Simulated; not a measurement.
Values are calculated unless marked as measured or tabulated.
Question: Ac87+, 2 electrons, occupied as [He]. Code: a radial shooting solver on a logarithmic mesh with Libxc functionals. Model: scalar-relativistic Kohn-Sham, r2SCAN, spin-polarised, spherical densities, finite nucleus; meta-GGA in the generalised Kohn-Sham scheme; Fermi nuclear charge, rms radius 5.6697 fm. Some entries of the table are withheld. Estimate them.

orbital,occ.,eigenvalue (hartree),<1/r> (bohr^-1)
1s,2,(1),116.1
2s,0,-1112.613,(2)
2p,0,(3),24.45

Answer: 
(1) 1s eigenvalue (hartree): -4405.965
(2) 2s <1/r> (bohr^-1): 28.74
(3) 2p eigenvalue (hartree): -1005.100

The run behind this took 0.04 s of wall time on one thread (processor not recorded).
